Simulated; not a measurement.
The numbers below are computed, except where a source is named.
Neutral polonium, configuration [Hg] 6p4. Level of theory: scalar-relativistic Kohn-Sham, PBE, spin-polarised, spherical densities, finite nucleus; open shells are filled with parallel spins first (spin-orbit coupling, left out, can overturn this in heavy ions); Fermi nuclear charge, rms radius 5.5628 fm (a radial shooting solver on a logarithmic mesh with Libxc functionals).

Unscreened Slater integrals over Kohn-Sham orbitals (hartree). They are taken over the spin-up orbitals.

| integral | value |
|---|---|
| F0(6p,6p) | 0.32323 |
| F2(6p,6p) | 0.17248 |
| F0(6p,6s) | 0.36564 |
| G1(6p,6s) | 0.21738 |
| F0(6p,5d) | 0.40507 |
| F2(6p,5d) | 0.11901 |
| G1(6p,5d) | 0.042444 |
| G3(6p,5d) | 0.036296 |
| F0(6s,6s) | 0.43676 |
| F0(6s,5d) | 0.52067 |
| G2(6s,5d) | 0.10203 |
| F0(5d,5d) | 0.76647 |
| F2(5d,5d) | 0.40190 |
| F4(5d,5d) | 0.26943 |

Derived for the open shells (J is the average intra-shell exchange parameter used in DFT+U). 6p: J = F2/5 = 0.03450 hartree.

The calculation behind this took 2.2 s of wall time on one thread (processor not recorded).
